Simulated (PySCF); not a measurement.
A GIAO shielding run with PySCF (density fitting, non-relativistic, gas phase) on `InChI=1S/C5H5F3O2/c1-3(4(7)8)5(9)10-2-6/h4H,1-2H2`:

```
$ OMP_NUM_THREADS=1 python probes_run.py task.json out

{"job": {"kind": "nmr", "xc": "PBE0", "basis": "pcSseg-1"}, "charge": 0, "multiplicity": 1}
C     -1.015347    -1.546698     0.399436
C     -0.938177    -0.246710     0.137825
C      0.345215     0.482754    -0.023699
O      0.458437     1.676097     0.024466
O      1.376030    -0.364786    -0.251952
C      2.656022     0.183232    -0.315344
F      3.243211     0.091840     0.908740
C     -2.162569     0.625826    -0.011814
F     -3.218856     0.118665     0.661505
F     -2.540562     0.680444    -1.315590
H     -1.969263    -2.031309     0.529314
H     -0.127920    -2.145890     0.504615
H      2.626631     1.246798    -0.589349
H      3.248562    -0.418127    -1.012551
H     -1.985827     1.655854     0.332487
```

Hardware: 1 thread of an Arm Neoverse V1, shared host. The job also computes population analyses, field gradients.

Task: How large is the calculation?

Result: 78 electrons, 195 basis functions and 1010 auxiliary functions.

Task: How long does it take, and how much memory does it need?

Result: 35 s of wall time, with 15 SCF cycles and 5 response iterations; peak memory 0.84 GiB. Times on a shared host scatter by some tens of per cent.
